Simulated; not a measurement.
Reactions of `O[SiH2]C[SiH2]Cl`.

Gas-phase electronic energies from the program, PBE0-D4/def2-TZVP geometries. CCSD(T)/CBS adds triple-zeta CCSD(T) − MP2 to the extrapolated MP2 energy (def2 sets, frozen cores). This one scheme is used for every species, atoms too. DFT in def2-TZVPP. No spin–orbit coupling; open shells (•) take unrestricted orbitals. Spin–orbit coupling would lower the free atoms: a little for Cl. def2 core potentials past Kr. Bonds to Sn, Te are less sure, by a few kJ/mol each and by 10 to 20 or more in all where they break to atoms, as the def2 sets lack core-valence functions. One conformer a species, not always the lowest.

```csv
reaction,ωB97X-V (eV),HF/CBS(def2) (eV)
`O[SiH2]C[SiH2]Cl` + `BC` → `O[SiH3]` + `BCC[SiH2]Cl`,0.70,0.67
`O[SiH2]C[SiH2]Cl` → `[SiH3]CO[SiH2]Cl`,1.10,1.02
`O[SiH2]C[SiH2]Cl` + `CC(=O)O` → `CC(=O)O[SiH2]Cl` + `C[SiH2]O`,-0.78,-0.93
`O[SiH2]C[SiH2]Cl` + `[NH2][Sn]([OH])([OH])[Cl]` → `N[SiH2]C[SiH2]Cl` + `[OH][Sn]([OH])([OH])[Cl]`,0.29,0.33
`O[SiH2]C[SiH2]Cl` → `C[Si](O)([SiH3])Cl`,-0.09,0.04
`O[SiH2]C[SiH2]Cl` + H₂Te → `O[SiH2]C[TeH]` + `[SiH3]Cl`,0.46,0.48
`O[SiH2]C[SiH2]Cl` → `CO[SiH]([SiH3])Cl`,0.93,0.94
`O[SiH2]C[SiH2]Cl` → `C[SiH2]O` + `[SiH]Cl`,2.26,1.98
`O[SiH2]C[SiH2]Cl` → Cl• + `O[SiH2]C[SiH2]`•,5.00,3.78
`O[SiH2]C[SiH2]Cl` + `OC=S` → `O[SiH2]OC=S` + `C[SiH2]Cl`,-0.97,-1.20
```

Problem. Give the CCSD(T)/CBS values in the same order. (Best estimate.)

Solution. The calculation gave: 0.71, 1.18, -0.80, 0.30, -0.06, 0.37, 1.03, 2.16, 5.01, -0.99 eV.

Largest T1 diagnostic: 0.018, for `OC=S`.

Wall times of runs on species here (3 to 13 atoms): PBE0-D4/def2-TZVPP single point (21 runs), 0.25 to 6 s each; wB97X-V/def2-TZVPP single point (21 runs), 0.75 to 14 s each; PBE0-D4/def2-TZVP vibrational analysis (17 runs), 1.5 s to 8.7 min each; CCSD(T)/def2-TZVPP single point (21 runs), 0.75 s to 20 min each. They ran on 2 to 4 threads of various AMD EPYC, Arm Neoverse and Intel Xeon processors (where recorded). Some hosts were shared, so the times are rough. The program was a development build.
